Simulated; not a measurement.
Reactions of `[SiH3][TeH]`.

Computed with an electronic-structure code on PBE0-D4/def2-TZVP structures; ΔE is electronic, products minus reactants. CCSD(T)/CBS adds triple-zeta CCSD(T) − MP2 to the extrapolated MP2 energy (def2 sets, frozen cores). This one scheme is used for every species. DFT in def2-TZVPP. def2 core potentials past Kr. For Ga, Ge, Te outer-core shells are correlated without core-valence functions, which leaves a few kJ/mol of doubt a bond. Scalar relativity is left out up to krypton. One conformer a species, not always the lowest. Close contacts that the SMILES don't draw, and that count in the energies: S···Al 2.56 Å in `[CH3][AlH][O]CS`.

```
                                                          reaction  r2SCAN-D4 (kJ/mol)  ωB97X-V (kJ/mol)  ωB97M-V (kJ/mol)
`[SiH3][TeH]` + `[CH3][GaH][CH3]` → `[CH3][Ga]([CH3])[TeH]` + SiH₄                 -74               -70               -71
                          `[SiH3][TeH]` + `BO` → `BO[SiH3]` + H₂Te                 -18               -24               -24
                      `[SiH3][TeH]` + `CCBO` → `CCBO[SiH3]` + H₂Te                 -23               -28               -28
                `[SiH3][TeH]` + `C=C(F)S` → `C=C(F)S[SiH3]` + H₂Te                  -1                -3                -4
                       `[SiH3][TeH]` + `C#CC` → `C#CC[TeH]` + SiH₄                 102               100               100
                         `[SiH3][TeH]` + `BNC` → `BNC[TeH]` + SiH₄                  93                92                92
                       `[SiH3][TeH]` + `NBO` → `NB(O)[TeH]` + SiH₄                  29                28                28
   `[SiH3][TeH]` + `[OH][GeH2][SH]` → `[SiH3][O][GeH2][SH]` + H₂Te                 -38               -43               -44
`[SiH3][TeH]` + `[CH3][AlH][O]CS` → `[CH3][AlH][Te][SiH3]` + `OCS`                  44                39                39
                `[SiH3][TeH]` + `NC(N)=O` → `NC(=O)N[SiH3]` + H₂Te                   9                 4                 3
```

Task: Give the CCSD(T)/CBS values in the same order. (An estimate is asked.)

Result: the program gave: -76, -20, -24, 0, 97, 89, 27, -41, 31, 6 kJ/mol.

Largest T1 diagnostic: 0.014, for `NC(=O)N[SiH3]`.

Wall times of runs on species here (3 to 14 atoms): PBE0-D4/def2-TZVPP single point (24 runs), 0.25 to 7.5 s each; r2SCAN-D4/def2-TZVPP single point (24 runs), 0.6 to 11 s each; wB97X-V/def2-TZVPP single point (24 runs), 0.75 to 17 s each; wB97M-V/def2-TZVPP single point (24 runs), 0.95 to 23 s each; CCSD(T)/def2-TZVPP single point (24 runs), 0.75 s to 5.8 min each; PBE0-D4/def2-TZVP vibrational analysis (19 runs), 1.5 s to 4 min each. They ran on 2 to 4 threads of various AMD EPYC, Arm Neoverse and Intel Xeon processors (where recorded). Some hosts were shared, so the times are rough. The program was a development build.
